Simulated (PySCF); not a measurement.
# Löwdin shares of the frontier orbitals

C₃H₆Si.
Structure used (PBE0-D3(BJ)/def2-SVP), in Å, numbered top down from 1:
```xyz
10
C3H6Si angstrom
C      2.4355   -0.1200    0.1067
C      0.9983   -0.0422    0.2878
C     -0.2094    0.0234    0.4405
Si    -2.0180    0.1266    0.6643
H      2.9346    0.7669    0.5273
H      2.6956   -0.1800   -0.9617
H      2.8486   -1.0102    0.6063
H     -2.7065   -0.7936   -0.2891
H     -2.4867    1.5217    0.4117
H     -2.3856   -0.2609    2.0588
```

Computed, not measured: TDDFT B3LYP/def2-SVPD, vertical, gas phase, core orbitals frozen in the response (PySCF 2.14.0, density-fitted response routines).

Kohn–Sham orbitals with the atoms that hold most of them (Löwdin shares over 4%, at most four atoms):

| orbital | ε (eV) | atoms |
| --- | --- | --- |
| LUMO+2 | 0.24 | C1 22%, Si4 21%, C2 17%, C3 11% |
| LUMO+1 | -0.01 | C3 24%, C2 24%, Si4 23%, C1 8% |
| LUMO | -0.01 | C3 24%, C2 24%, Si4 23%, C1 8% |
| HOMO | -7.47 | C3 39%, C2 36%, C1 7%, Si4 7% |
| HOMO-1 | -7.47 | C3 39%, C2 36%, C1 7%, Si4 7% |
| HOMO-2 | -9.67 | Si4 40%, H8 29%, H10 13%, C3 9% |
| HOMO-3 | -9.67 | Si4 40%, H9 26%, H10 18%, C3 9% |

Within 0.005 eV of a neighbour in this list lie HOMO-3/HOMO-2, HOMO-1/HOMO and LUMO/LUMO+1 (point group found: C3); within a degenerate set the shares of single atoms can hang on how the components are chosen.

**Question.** How does S1 compare with the orbital gap of 7.46 eV?

**Answer.** S1 is at 5.87 eV (f = 0.0000), 1.59 eV below the gap, made of HOMO-1/HOMO→LUMO/LUMO+1 (≥96%). Without the coupling terms of the response equations the lowest excitation would equal the gap.

Next come S2 at 6.04 eV (f 0.0027), HOMO-1/HOMO→LUMO/LUMO+1 (≥88%); S3 at 6.04 eV (f 0.0027), HOMO-1/HOMO→LUMO/LUMO+1 (≥88%); S4 at 6.78 eV (f 0.0010), HOMO-1/HOMO→LUMO+2 (97%); S5 at 6.78 eV (f 0.0010), HOMO-1/HOMO→LUMO+2 (97%).

Orbitals of the list HOMO-3 to LUMO+2 that lie within 0.01 eV of each other are written together with a slash and their weights summed (≥ marks a lower bound); for degenerate orbitals outside that list single weights are arbitrary.

Löwdin shares depend on the basis, the more so with diffuse functions.

Cost: the TDDFT B3LYP/def2-SVPD run behind this (10 atoms in its input) took 15 s on one thread (processor not recorded).
